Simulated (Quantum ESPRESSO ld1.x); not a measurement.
Values are calculated unless marked as measured or tabulated.
The aim is the radium ion Ra+ in [Rn] 7s1. What will ld1.x (Quantum ESPRESSO 7.5) do with this input?

```
 &input
    zed=88.0,
    iswitch=1,
    rel=0,
    dft='PBESOL',
    config='[Rn] 7s1 7d-1',
    prefix='ld1',
    max_out_wfc=37,
    file_charge='ld1.rho',
 /
```

Answer. Harmless. A negative occupation marks a state as unused; the result equals that of the sound run.

Output (excerpt):

```
     Program LD1 v.7.5 starts

     --------------------------- All-electron run ----------------------------

     atomic number is 88.00
     dft =PBESOL   lsd =0 sic =0 latt =0  beta=0.20 tr2=1.0E-14
     Exchange-correlation= PBESOL
                           (   1   4  10   8   0   0   0)
     mesh =2011 r(mesh) =  99.74961 a.u. xmin = -7.00 dx = 0.00800
     1 Ry =  13.60569312 eV

     n l     nl                  e(Ry)          e(Ha)          e(eV)
     1 0     1S 1( 2.00)     -6728.2242     -3364.1121    -91542.1535
     2 0     2S 1( 2.00)     -1154.8851      -577.4426    -15713.0125
     2 1     2P 1( 6.00)     -1115.4994      -557.7497    -15177.1426
     3 0     3S 1( 2.00)      -285.7149      -142.8575     -3887.3494
     3 1     3P 1( 6.00)      -266.6401      -133.3200     -3627.8232
     4 0     4S 1( 2.00)       -69.4914       -34.7457      -945.4787
     4 1     4P 1( 6.00)       -60.8568       -30.4284      -827.9985
     3 2     3D 1(10.00)      -230.9845      -115.4923     -3142.7047
     5 0     5S 1( 2.00)       -14.6708        -7.3354      -199.6069
     5 1     5P 1( 6.00)       -11.4819        -5.7410      -156.2197
     4 2     4D 1(10.00)       -44.8062       -22.4031      -609.6191
     6 0     6S 1( 2.00)        -2.4777        -1.2389       -33.7113
     5 2     5D 1(10.00)        -6.0216        -3.0108       -81.9275
     4 3     4F 1(14.00)       -22.7316       -11.3658      -309.2789
     6 1     6P 1( 6.00)        -1.6440        -0.8220       -22.3671
     7 0     7S 1( 1.00)        -0.5128        -0.2564        -6.9768

     final scf error:  7.8E-15 reached in  29 iterations

     Etot =  -46186.082981 Ry,  -23093.041490 Ha, -628393.671586 eV

     Ekin =   46175.381490 Ry,   23087.690745 Ha,  628248.070390 eV
     Encl = -109618.301198 Ry,  -54809.150599 Ha,-1491432.966764 eV
     Eh   =   18057.047293 Ry,    9028.523646 Ha,  245678.644174 eV
     Exc  =    -800.210565 Ry,    -400.105283 Ha,  -10887.419385 eV
```

Run on one thread of a shared host, so times are rough (Intel(R) Xeon(R) Processor @ 2.60GHz): 0.68 s of CPU time, 0.72 s wall, 29 iterations on 2011 mesh points.
